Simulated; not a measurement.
The gradient vanishes at this geometry of C2H8Ge2.

```xyz
12

C     -2.4818    -0.6528    -0.0278
C     -1.1575    -0.7342     0.0003
Ge     0.0204     0.8214    -0.0213
Ge     2.3498     0.1515     0.0375
H     -3.1095    -1.5401    -0.0145
H     -3.0053     0.2986    -0.0654
H     -0.6977    -1.7193     0.0377
H     -0.2427     1.6550    -1.2912
H     -0.2852     1.7213     1.1926
H      2.6472    -0.6635     1.3084
H      3.2693     1.3837     0.0258
H      2.6931    -0.7216    -1.1822
```
Charge 0, spin multiplicity 1.

Problem. Minimum or saddle, according to PBE0/def2-TZVP, restricted as run?

Solution. First-order saddle, 85i cm⁻¹. Harmonic wavenumbers (cm⁻¹): 85i, 70, 84, 244, 306, 311, 440, 456, 543, 580, 690, 707, 803, 870, 884, 886, 991, 1023, 1038, 1289, 1438, 1672, 2126, 2127, 2141, 2149, 2154, 3128, 3153, 3210. The lowest imaginary mode moves mainly H6, H7. Stepping along it and relaxing lowers the energy by 6.75 kJ/mol: the bonds are kept (that point against this one: another conformation, C–C–Ge–Ge torsions 115° against 180°), and the point group is then C1 (minimum).
